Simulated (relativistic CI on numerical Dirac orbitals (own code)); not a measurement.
**Inner-shell lines of Sb³⁷⁺**

These numbers are calculated, not measured: Dirac-Coulomb-Breit CI, KLI orbitals optimised for each configuration, QED by a radiative potential, unscaled Slater integrals (own radial code, finite nucleus).

CI space (outside the closed core 1s2 2p6): 2s²3s²3p², 2s3s²3p³, 2s3s²3p²4p, 2s3s3p³4p, 2s²3s3p³, 2s3s3p⁴. Levels of other configurations are missing.

The table holds the strongest lines. The upper levels have an inner-shell vacancy. Auger decay, open to those above the ionisation limit, is not computed, and radiative decays to configurations outside the model are missing too. Absolute energies can be off by a few tenths of a per cent, so close lines can change order. LS names give the leading component, which can be well under half, for lower levels too. Brackets number the levels in order of energy.

```
  λ (Å)                 Upper               Lower   A (s⁻¹)  gA (s⁻¹)
2.92644      2s3s3p⁴ ³D3 [34]  2s²3s3p³ ³P°2 [14]  4.38e+13  3.07e+14
2.92511    2s3s²3p³ ³P°2 [16]   2s²3s²3p² ¹D2 [3]  3.57e+13  1.78e+14
2.92507    2s3s²3p³ ³S°1 [19]   2s²3s²3p² ³P2 [4]  6.10e+13  1.83e+14
 2.9241    2s3s²3p³ ³P°1 [23]   2s²3s²3p² ¹S0 [5]  5.73e+13  1.72e+14
2.92339      2s3s3p⁴ ³P2 [27]   2s²3s3p³ ³D°3 [9]  6.13e+13  3.07e+14
2.92271    2s3s²3p³ ³D°3 [20]   2s²3s²3p² ³P2 [4]  5.43e+13  3.80e+14
2.92169    2s3s²3p³ ³S°1 [17]   2s²3s²3p² ¹D2 [3]  8.00e+13  2.40e+14
2.92075    2s3s²3p³ ³P°2 [16]   2s²3s²3p² ³P1 [2]  3.91e+13  1.95e+14
2.91991    2s3s²3p³ ¹D°2 [21]   2s²3s²3p² ³P2 [4]  4.16e+13  2.08e+14
2.88633      2s3s3p⁴ ⁵P3 [26]   2s²3s3p³ ⁵S°2 [6]  4.91e+13  3.43e+14
 2.8845    2s3s²3p³ ¹P°1 [25]   2s²3s²3p² ¹S0 [5]  5.61e+13  1.68e+14
2.88339    2s3s²3p³ ⁵S°2 [18]   2s²3s²3p² ³P1 [2]  3.04e+13  1.52e+14
2.88181    2s3s²3p³ ³D°3 [20]   2s²3s²3p² ¹D2 [3]  3.25e+13  2.27e+14
2.88144      2s3s3p⁴ ³P1 [29]   2s²3s3p³ ³D°1 [7]  1.67e+14  5.01e+14
2.88138      2s3s3p⁴ ¹P1 [37]  2s²3s3p³ ¹D°2 [12]  1.18e+14  3.54e+14
2.87995    2s3s²3p³ ³S°1 [17]   2s²3s²3p² ³P0 [1]  1.04e+14  3.13e+14
2.87987    2s3s²3p³ ³S°1 [19]   2s²3s²3p² ³P1 [2]  1.26e+14  3.77e+14
2.87909    2s3s²3p³ ¹D°2 [21]   2s²3s²3p² ¹D2 [3]  1.34e+14  6.68e+14
 2.8782      2s3s3p⁴ ³D3 [34]   2s²3s3p³ ³D°3 [9]  8.83e+13  6.18e+14
2.87741      2s3s3p⁴ ³P2 [27]   2s²3s3p³ ⁵S°2 [6]  1.13e+14  5.66e+14
 2.8771    2s3s²3p³ ³P°2 [24]   2s²3s²3p² ³P2 [4]  8.98e+13  4.49e+14
2.87708      2s3s3p⁴ ⁵P2 [32]   2s²3s3p³ ³D°2 [8]  8.42e+13  4.21e+14
2.87478    2s3s²3p³ ¹P°1 [25]   2s²3s²3p² ³P2 [4]  1.28e+14  3.83e+14
2.87346    2s3s²3p³ ³P°1 [23]   2s²3s²3p² ¹D2 [3]  6.91e+13  2.07e+14
2.87286      2s3s3p⁴ ³P1 [40]  2s²3s3p³ ³P°2 [14]  1.25e+14  3.74e+14
2.87088      2s3s3p⁴ ³D2 [35]   2s²3s3p³ ³D°3 [9]  8.52e+13  4.26e+14
2.86992      2s3s3p⁴ ⁵P1 [28]   2s²3s3p³ ⁵S°2 [6]  7.63e+13  2.29e+14
2.27449  2s3s²3p²4p ³D°3 [50]   2s²3s²3p² ¹D2 [3]  1.96e+13  1.37e+14
2.27148  2s3s²3p²4p ³D°3 [69]   2s²3s²3p² ³P2 [4]  2.07e+13  1.45e+14
2.26755    2s3s3p³4p ⁵P3 [89]   2s²3s3p³ ⁵S°2 [6]  2.86e+13  2.00e+14
2.26274  2s3s²3p²4p ³D°2 [56]   2s²3s²3p² ³P1 [2]  3.72e+13  1.86e+14
2.26253  2s3s²3p²4p ¹F°3 [62]   2s²3s²3p² ¹D2 [3]  4.39e+13  3.07e+14
2.26203  2s3s²3p²4p ³P°2 [81]   2s²3s²3p² ³P2 [4]  3.43e+13  1.71e+14
2.26159  2s3s²3p²4p ³D°3 [82]   2s²3s²3p² ³P2 [4]  3.15e+13  2.21e+14
2.26037  2s3s²3p²4p ¹D°2 [65]   2s²3s²3p² ¹D2 [3]  2.72e+13  1.36e+14
```

Timing: the run behind this needed 0.26 s of wall time on one thread (processor not recorded).
